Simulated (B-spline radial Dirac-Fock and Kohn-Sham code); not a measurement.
Binding energies of Db⁶⁰⁺

System: Db⁶⁰⁺, configuration [Kr] 4d9 (predicted ground configuration); nuclear rms radius 5.9599 fm (A = 268).

Calculated with a B-spline atomic structure program, using ΔSCF Dirac-Fock with Breit, self-energy and vacuum polarisation, finite nucleus, configuration average. Electron correlation is not included. Energies are counted from the vacuum level. Subshells whose hole state is unreliable or did not converge are left out.

All terms are in eV, carry their sign (relaxation lowers the binding energy) and add up to the binding energy; ⟨r⟩ is the mean radius of the orbital in the initial state.

```csv
subshell,−ε (Koopmans),relaxation,Gaunt,retardation,self-energy,vacuum polarisation,binding energy,⟨r⟩ (bohr)
K (1s),165373.3,-82.34,-857.22,83.76,-600.49,186.08,164103.1,0.011
L1 (2s),35470.5,-34.90,-115.68,9.81,-108.75,33.44,35254.5,0.045
L2 (2p1/2),34465.6,-41.81,-190.31,15.74,-18.32,6.51,34237.4,0.036
L3 (2p3/2),26886.0,-32.59,-111.43,28.53,-10.14,-0.88,26759.5,0.048
M1 (3s),11801.4,-10.49,-26.23,2.45,-25.94,8.16,11749.4,0.118
M2 (3p1/2),11344.0,-11.95,-41.20,2.73,-5.16,1.79,11290.2,0.110
M3 (3p3/2),9486.8,-8.95,-24.16,6.36,-3.04,-0.27,9456.7,0.131
M4 (3d3/2),8799.9,-11.55,-18.02,1.73,1.31,-0.31,8773.0,0.112
N1 (4s),5319.6,-1.88,-8.59,0.93,-8.31,2.63,5304.4,0.243
N2 (4p1/2),5104.8,-2.09,-13.02,0.97,-1.62,0.59,5089.6,0.238
N3 (4p3/2),4500.6,-1.53,-7.56,2.17,-1.00,-0.09,4492.6,0.269
"N4,5 (4d)",4111.0,-1.67,-4.60,0.74,0.23,-0.09,4105.6,0.265
```

For the deepest level, K (1s), the Breit terms make up -0.471 % of the binding energy, QED -0.253 % and orbital relaxation -0.050 %.

Going to the tabulated ground configuration of the next ion removes an electron from N4,5 (4d), computed at 4105.6 eV. NIST lists 4057 ± 10 eV as the ionisation energy of this species (theoretical), -48.57 eV from the computed value. Where a p, d or f shell is open in either ion the computed value averages over both j values and all terms, while the table refers to the lowest levels; that difference holds spin-orbit splitting (largest in heavy or highly charged ions), term energies where several electrons share open shells, and correlation, and it can reach 10 % or more.
